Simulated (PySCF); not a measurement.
C2H7N2, SMILES [NH]CCN, multiplicity 2.

The structure is a stationary point at PBE0-D3(BJ)/def2-SVP. The isomer is the one that the SMILES or the coordinates give; other isomers of the formula were not compared. Other conformers were not sampled.

Two levels are set side by side: PBE/def2-TZVP (PySCF) and r2SCAN/def2-TZVP (PySCF). Same geometry, gas phase. Differences are taken from unrounded values.

```
quantity                     r2SCAN   PBE  PBE minus r2SCAN
---------------------------  ------  ----  ----------------
α-spin orbital gap (eV)        6.86  5.77             -1.10
β-spin orbital gap (eV)        2.96  1.94             -1.02
dipole moment (D)              2.37  2.38              0.02
mean polarisability (bohr³)    42.4  43.7               1.3
```

Rough cost on one machine, each run with all the roots and properties that it gave: r2SCAN against PBE about 3 times.
